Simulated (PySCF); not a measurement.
Work out the structure from these simulated measurements.

Formula: C7H18N2Si.

| Quantity | Value |
| --- | --- |
| 13C NMR | chemical shifts (computed TMS as zero) by class: 155.0 (1 C), 119.7 (1 C), 49.9 (1 C), 35.6 (2 C), 30.3 (1 C), 20.7 (1 C) ppm [GIAO HF/pcSseg-1] |
| 1H NMR | chemical shifts (computed TMS as zero) by class: 5.11 (1 H), 5.08 (1 H), 4.07 (2 H), 2.88 (2 H), 2.38 (6 H), 2.14 (3 H), 1.73 (3 H) ppm [GIAO HF/pcSseg-1] |
| NMR, other nuclei | isotropic shieldings of nuclei other than C and H, by class: 253 (1 N), 262 (1 N), 415 (1 Si) ppm [GIAO HF/pcSseg-1] |
| Rotational structure | rotational constants A, B, C: 1.645, 0.687, 0.586 GHz [PBE0-D3(BJ)/def2-SVP] |
| Dipole | 0.59 D [HF/pcSseg-1] |

The electronic properties come from PySCF, for the isolated species, density fitting. Levels stand in brackets. The structure is a single PBE0-D3(BJ)/def2-SVP conformer in the gas phase; no vibrational or solvent corrections. Each NMR value is the plain mean over a class of atoms that symmetry, rotation or inversion makes alike.

Task: Propose a structure and show how it fits.

Result: Numbering: `[CH2:1]=[C:2]([CH3:3])[CH2:4][N:5]([CH3:6])[SiH2:7][N:8]([CH3:9])[CH3:10]`. Its formula, C7H18N2Si, gives 1 degree of unsaturation: 0 rings and 1 π bond in the structure found. 7 carbons fall into 6 classes; from least to most shielded: fully substituted alkene carbon [C2] (155.0 ppm), terminal =CH2 carbon [C1] (119.7 ppm), sp3 carbon bound to nitrogen [C4] (49.9 ppm), N-methyl carbon [C9/C10] (35.6 ppm, 2 C), N-methyl carbon [C6] (30.3 ppm), allylic carbon [C3] (20.7 ppm). Hydrogen classes from least to most shielded: 1 H on a terminal =CH2 carbon, C1 (5.11 ppm), 1 H on a terminal =CH2 carbon, C1 (5.08 ppm), 2 H on an SiH2 silicon, Si7 (4.07 ppm), 2 H on an sp3 carbon bound to nitrogen, C4 (2.88 ppm), 6 H on 2 N-methyl carbons, C9/C10 (2.38 ppm, a mean of values up to 0.7 ppm apart in this geometry), 3 H on an N-methyl carbon, C6 (2.14 ppm, a mean of values up to 0.7 ppm apart in this geometry), 3 H on an allylic carbon, C3 (1.73 ppm). The other shieldings belong to: 253 ppm, silicon-bound nitrogen [N5]; 262 ppm, silicon-bound nitrogen [N8]; 415 ppm, SiH2 silicon [Si7]. The optimised geometry has point group C1 and is an asymmetric top. Structure: `C=C(C)CN(C)[SiH2]N(C)C`. Computed isomers that give other values at the same levels: `CN(C)[SiH2]N(C)CC1CC1` (13C chemical shifts (computed TMS as zero) by class: 51.6 (1 C), 34.2 (2 C), 31.1 (1 C), 8.4 (1 C), 1.2 (2 C) ppm). The assignments are read from this structure; whether some other isomer fits the data as well wasn't checked.

Conformer computed: `[CH2:1]=[C:2]([CH3:3])[CH2:4][N:5]([CH3:6])[SiH2:7][N:8]([CH3:9])[CH3:10]`: C1–C2–C4–N5 -126°, C2–C4–N5–C6 63°, C4–N5–Si7–N8 56°, N5–Si7–N8–C9 -130°.

Wall time of the runs with 28 atoms in the input: HF/pcSseg-1 NMR shielding (2 runs), 33 to 44 s each; PBE0-D3(BJ)/def2-SVP geometry optimisation, 5.6 min. They ran on one thread of Arm Neoverse V1 or Arm Neoverse V2. This isn't a like-for-like benchmark. The hosts were shared, so the times are rough.
